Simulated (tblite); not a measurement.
C₅H₃O₂S (doublet state).
Structure used (GFN2-xTB), in Å, numbered top down from 1:
```xyz
11
C5H3O2S angstrom
O      1.9141   -0.7413   -1.0007
C      1.2868   -0.0010   -0.2836
O      1.8503    1.0115    0.3876
C     -0.1568   -0.1145   -0.0576
C     -0.9195    0.7567    0.7905
C     -2.2025    0.3808    0.7758
S     -2.5704   -0.9702   -0.2020
C     -0.9227   -1.0858   -0.6517
H      2.8018    1.0415    0.2026
H     -0.4923    1.5740    1.3369
H     -0.5834   -1.8489   -1.3238
```

Computed with GFN2-xTB (tblite): harmonic, unscaled wavenumbers at the GFN2-xTB geometry, gas phase. The method is semi-empirical: single wavenumbers can be off by several per cent or more. One conformer, not necessarily the lowest. Open shells enter through the occupations alone, without spin polarisation, and single modes of such species can be off by tens of per cent.

Harmonic wavenumbers (cm⁻¹): 63.6, 155.0, 164.9, 357.0, 360.9, 477.2, 477.8, 584.5, 613.4, 649.3, 715.6, 753.3, 795.9, 806.3, 861.9, 916.0, 1061.8, 1105.7, 1130.1, 1226.0, 1322.2, 1454.8, 1532.4, 1747.2, 3165.7, 3166.5, 3456.2.

A = 4744, B = 1191, C = 951.9 MHz; mass 126.985 u (most abundant isotopes); point group Cs, symmetry number 1; spin multiplicity 2.

**Question.** What is the zero-point energy?

**Answer.** Half the sum of the wavenumbers: 14561 cm⁻¹ = 41.63 kcal/mol.

**Question.** Entropy at 400 K, 1 bar (ideal gas, RRHO, classical rotation)?

**Answer.** Translation 41.92, rotation 29.36, vibration 22.64, spin (R ln 2) 1.38: S = 95.3 cal/(mol K).

**Question.** And Cp and H(400 K) − H(0)?

**Answer.** Cp = 34.01 cal/(mol K), of which vibrations give 26.06 (their classical limit is 27 R = 53.7); H(400 K) − H(0) = 8.21 kcal/mol without the zero-point energy, 5.03 from vibrations.

**Question.** What must be added to the electronic energy to get the Gibbs energy at 400 K and 1 bar?

**Answer.** ZPE + [H(400 K) − H(0)] − T·S = 41.63 + 8.21 − 38.12 = 11.72 kcal/mol.

**Question.** Which modes carry the vibrational entropy at 400 K?

**Answer.** 63.6 cm⁻¹: 4.92; 155.0 cm⁻¹: 3.17; 164.9 cm⁻¹: 3.05; 357.0 cm⁻¹: 1.62; 360.9 cm⁻¹: 1.60; 477.2 cm⁻¹: 1.14 cal/(mol K); the other 21 give 7.13 together.

**Question.** How do the functions run with temperature in this model?

**Answer.** 
```tsv
T (K)	S (cal/(mol K))	Cp (cal/(mol K))	H − H(0) (kcal/mol)	G − H(0) (kcal/mol)	ln q(vib)
150	71.5	16.6	1.78	-8.94	1.37
250	81.7	24.1	3.81	-16.61	2.76
298.15	86.2	27.6	5.06	-20.66	3.48
600	110.8	42.5	15.94	-50.57	8.23
900	129.5	49.4	29.84	-86.75	12.70
```

q(vib) and H(0) count from the zero-point level.

Hindered rotation and anharmonicity are outside this model. Other conformers, if any are populated, would add a mixing term that is left out.

The GFN2-xTB harmonic vibrations run behind this (11 atoms in its input) took 0.24 s (wall time) on one thread of Arm Neoverse V2. The host was shared, so the time is rough.
